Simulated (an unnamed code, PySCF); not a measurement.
Gas-phase reaction 5 R1 + R2 → P1 + 2 P2 + P3 + 2 P4, each structure at its B3LYP-D3(BJ)/def2-TZVP stationary point, reached from a drawn start (curvature not checked).
P1, CH4 (SMILES C) (charge 0, multiplicity 1):
| atom | x (Å) | y (Å) | z (Å) |
|---|---|---|---|
| C | 0.0000 | 0.0000 | 0.0000 |
| H | 0.6289 | 0.6289 | 0.6289 |
| H | -0.6289 | -0.6289 | 0.6289 |
| H | 0.6289 | -0.6289 | -0.6289 |
| H | -0.6289 | 0.6289 | -0.6289 |
R1: H2 (SMILES [H][H]), charge 0, multiplicity 1.
P2: HCl (SMILES Cl), charge 0, multiplicity 1.
P3: NH3 (SMILES N), charge 0, multiplicity 1.
P4: SiH4 (SMILES [SiH4]), charge 0, multiplicity 1.
R2, CH7Cl2NSi2 (SMILES C[Si](Cl)(Cl)N[SiH3]) (charge 0, multiplicity 1):
```xyz
13

Si    -0.678     0.168     0.606
N      0.703    -0.521    -0.118
Si     2.290     0.161    -0.358
C     -2.252    -0.193    -0.296
Cl    -0.327     2.199     0.671
Cl    -0.910    -0.486     2.557
H      0.640    -1.512    -0.309
H      3.145    -0.951    -0.834
H      2.268     1.234    -1.376
H      2.845     0.713     0.896
H     -3.101     0.261     0.215
H     -2.200     0.198    -1.313
H     -2.421    -1.271    -0.343
```

P less R. No zero-point or thermal terms. One arrangement of each flexible species, with no search for the lowest.

Cores are frozen in the correlated methods.

Codes used: unnamed code; PySCF for the D3/D4 terms. Each number belongs to the level named beside it.

| level | reaction energy (eV) |
|---|---|
| PBE-D3(BJ)/def2-TZVPP | 2.158 |
| revPBE-D3(BJ)/def2-TZVPP | 2.293 |
| B3LYP-D4/def2-TZVPP | 2.204 |
| BHLYP/def2-TZVPP | 1.715 |
| BHLYP-D3(BJ)/def2-TZVPP | 2.136 |
| wB97X-V/def2-TZVPP | 2.146 |
| MP2/cc-pV(T+d)Z | 2.553 |
| CCSD(T)/cc-pV(D+d)Z | 1.382 |
| CCSD(T)/cc-pV(T+d)Z | ? |

Question: What belongs in the gaps?

Answer: 
- CCSD(T)/cc-pV(T+d)Z, reaction energy (eV): 2.117
